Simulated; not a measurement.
Species: Fl. Configuration: [Rn] 5f14 6d10 7s2 7p2 (a chosen configuration; the ground configuration is not known). All-electron calculation, Dirac Kohn-Sham, exchange-only PBE, spin-unpolarised, spherical densities, finite nucleus; open shells fill j = l - 1/2 first; Fermi nuclear charge, rms radius 6.1 fm (estimated from 0.836 A^(1/3) + 0.57 fm). Program: a radial shooting solver on a logarithmic mesh with Libxc functionals.

Unscreened Slater integrals over Kohn-Sham orbitals (eV). Large and small components are both included. Empty in this configuration: 7p3/2.

| integral | value |
|---|---|
| F0(7p1/2,7p1/2) | 8.4841 |
| F0(7p1/2,6d5/2) | 10.296 |
| G3(7p1/2,6d5/2) | 2.2165 |
| F0(7p1/2,7s1/2) | 9.5002 |
| G1(7p1/2,7s1/2) | 6.0546 |
| F0(7p1/2,6d3/2) | 10.442 |
| G1(7p1/2,6d3/2) | 2.6222 |
| F0(7p1/2,7p3/2) | 6.1685 |
| G2(7p1/2,7p3/2) | 2.3415 |
| F0(6d5/2,6d5/2) | 15.181 |
| F2(6d5/2,6d5/2) | 8.0245 |
| F4(6d5/2,6d5/2) | 5.3718 |
| F0(6d5/2,7s1/2) | 12.427 |
| G2(6d5/2,7s1/2) | 4.4619 |
| F0(6d5/2,6d3/2) | 15.753 |
| F2(6d5/2,6d3/2) | 8.3155 |
| G2(6d5/2,6d3/2) | 8.2602 |
| G4(6d5/2,6d3/2) | 5.5460 |
| F0(6d5/2,7p3/2) | 6.7066 |
| F2(6d5/2,7p3/2) | 1.6670 |
| G1(6d5/2,7p3/2) | 0.66905 |
| G3(6d5/2,7p3/2) | 0.51096 |
| F0(7s1/2,7s1/2) | 11.014 |
| F0(7s1/2,6d3/2) | 12.694 |
| G2(7s1/2,6d3/2) | 3.9006 |
| F0(7s1/2,7p3/2) | 6.5069 |
| G1(7s1/2,7p3/2) | 2.0235 |
| F0(6d3/2,6d3/2) | 16.402 |
| F2(6d3/2,6d3/2) | 8.7219 |
| F0(6d3/2,7p3/2) | 6.7438 |
| F2(6d3/2,7p3/2) | 1.5155 |
| G1(6d3/2,7p3/2) | 0.47143 |
| G3(6d3/2,7p3/2) | 0.38894 |
| F0(7p3/2,7p3/2) | 5.0989 |
| F2(7p3/2,7p3/2) | 2.5451 |

Timing: the calculation behind this needed 0.31 s (wall time) on one thread (processor not recorded).
